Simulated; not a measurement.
Ts, configuration [Rn] 5f14 6d10 7s1.5 7p5 7d0.5 (fractional occupations, a model configuration).

All-electron calculation, Dirac Kohn-Sham, XLYP, spin-unpolarised, spherical densities, point nucleus; open shells are shared between the two j in proportion to 2j + 1. Program: a radial shooting solver on a logarithmic mesh with Libxc functionals.

Energy parts (hartree):
total: -53844.1755
kinetic: 85101.8660
electron-nucleus: -156891.6639
Hartree: 18727.9084
exchange-correlation: -782.2860

Orbitals (lengths in bohr, moments of r in powers of bohr; r(90%) holds 90 % of the orbital's charge):
orbital	occ.	eigenvalue (hartree)	r(90%)	<r>
1s1/2	2	-8054.226	0.0171	0.008826
2s1/2	2	-1676.799	0.0593	0.03630
2p1/2	2	-1623.640	0.0497	0.02787
2p3/2	4	-1102.260	0.0692	0.04238
3s1/2	2	-453.8304	0.146	0.09744
3p1/2	2	-430.9713	0.139	0.09002
3p3/2	4	-303.6770	0.174	0.1159
3d3/2	4	-273.5178	0.154	0.09854
3d5/2	6	-253.4084	0.162	0.1053
4s1/2	2	-132.9832	0.301	0.2096
4p1/2	2	-122.2851	0.299	0.2056
4p3/2	4	-85.46018	0.364	0.2523
4d3/2	4	-70.63416	0.359	0.2431
4d5/2	6	-65.09044	0.375	0.2549
4f5/2	6	-45.70621	0.355	0.2338
4f7/2	8	-44.05159	0.362	0.2393
5s1/2	2	-36.49445	0.580	0.4119
5p1/2	2	-31.73625	0.593	0.4182
5p3/2	4	-20.83899	0.717	0.5073
5d3/2	4	-14.45149	0.763	0.5310
5d5/2	6	-12.98651	0.798	0.5558
6s1/2	2	-7.72736	1.15	0.8183
6p1/2	2	-5.93190	1.22	0.8654
5f5/2	6	-5.34012	0.924	0.6204
5f7/2	8	-5.00460	0.946	0.6349
6p3/2	4	-3.38294	1.53	1.081
6d3/2	4	-1.36441	1.90	1.306
6d5/2	6	-1.13378	2.03	1.391
7s1/2	1.5	-1.00941	2.64	1.850
7p1/2	1.66667	-0.55963	3.14	2.161
7p3/2	3.33333	-0.25024	4.46	3.008
7d3/2	0.2	-0.01340	17.4	10.08
7d5/2	0.3	-0.01166	19.5	11.46

The highest occupied level is 7d5/2 at -0.317 eV. Summed over all electrons, <r^2> = 168.0 bohr^2, which gives a Langevin (diamagnetic) susceptibility term of -133 x 10^-6 cm^3/mol. The density falls to 0.001 e/bohr^3 at r = 4.86 bohr.

The calculation behind this took 0.27 s (wall time) on one thread (processor not recorded).
